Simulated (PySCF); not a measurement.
ClSi, charge +1, singlet, geometry from GFN2-xTB (a state made from the parent by changing its charge).

Here is a job for PySCF.
```python
from pyscf import gto, scf, dft

mol = gto.Mole()
mol.atom = '''
    Si   -0.00000000   -0.00000000   -1.05277662
    Cl    0.00000000    0.00000000    0.86699251
'''
mol.basis = 'cc-pvtz'
mol.charge = 1
mol.verbose = 4
mol.build()

mf = dft.RKS(mol)
mf.xc = 'camb3lyp'
mf.grids.atom_grid = (99, 590)
mf.grids.prune = None
mf.kernel()
```

Question: What does this run give for the number of basis functions, nuclear repulsion energy, HOMO-LUMO gap, total energy, HOMO energy, Mulliken (on the basis functions themselves) charges in atom order?

Answer: 
```yaml
number_of_basis_functions: 68
nuclear_repulsion_energy: 65.6038 Eh
HOMO-LUMO gap: 9.14 eV
total_energy: -749.439263 Ha
HOMO energy: -17.49 eV
Mulliken (on the basis functions themselves) charges in atom order: Si1 0.81, Cl2 0.19
```

Question: Roughly what does it cost on one core?

Answer: about 12 core-seconds (a rough figure).
